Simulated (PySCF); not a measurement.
**Ra: excitation energy**

Ra [Rn] 7s2 (1S) → Ra [Rn] 6d1 7s1 (3D), as a difference of total energies. All numbers are calculated (PySCF 2.14, the spin-free X2C one-electron Hamiltonian (Gaussian nucleus), in aug-cc-pVDZ-X2C (9s8p6d1f, 70 functions)). Correlated levels: valence: [Rn] frozen. The calculations carry no spin-orbit coupling.

```tsv
method	excitation energy (eV)	error (eV)
UHF	1.411	-0.358
MP2 (valence)	1.764	-0.005
SCS-MP2 (valence)	1.846	+0.077
CCSD (valence)	1.945	+0.176
```

Reference: 1.769 eV (measured; NIST levels, between the centres of gravity of the two terms).

Errors of the correlated levels include the incompleteness of this basis and the frozen core.

With two correlated electrons CCSD is exact in that space.
